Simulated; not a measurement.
Program: an electronic-structure code. Geometries: PBE0-D4/def2-TZVP. ΔE: electronic, gas phase. CBS: MP2 limit from def2 TZ/QZ plus the TZ coupled-cluster correction, frozen cores. DFT in def2-TZVPP. def2 core potentials past Kr. For Sb outer-core shells are correlated without core-valence functions, which leaves a few kJ/mol of doubt a bond. Each species was taken in one conformer, which may not be the lowest.

Reaction (redistribution): `SB[SiH2][SbH2]` + `C[SiH2]CS` → `C[SiH2]BS` + `SC[SiH2][SbH2]`

| level | ΔE (kJ/mol) |
| --- | --- |
| B2PLYP | 11.1 |
| CCSD(T)/def2-TZVPP | 11.7 |
| MP2/def2-QZVPP | 12.7 |
| CCSD/CBS(def2) | 11.1 |

Task: What does CCSD(T)/CBS give? (Best estimate.)

Result: The calculation gave: +11.7 kJ/mol. The listed levels differ from it by -0.6, 0.0, 1.0, -0.6 kJ/mol.

Largest T1 diagnostic among the species: 0.015.

The D4 term adds +3.0 kJ/mol with B3LYP and +1.7 kJ/mol with PBE0; it sums over pairs of atoms, weighted by their polarisabilities, and B3LYP, whose exchange is more repulsive, gets the larger term.

CCSD(T)/CBS has its own doubt, a few kJ/mol and more with outer-core shells, so smaller differences from it don't rank the levels.

B3LYP here is the variant with VWN-RPA as its local correlation; programs differ in this.

Wall-clock times of runs on species here (10 to 12 atoms): PBE0-D4/def2-TZVPP single point (4 runs), 2.7 to 4.1 s each; CCSD(T)/def2-TZVPP single point (4 runs), 1.7 to 4.4 min each. They ran on 2 to 4 threads of various AMD EPYC and Arm Neoverse processors. The hosts were shared, so the times are rough. The program was a development build.
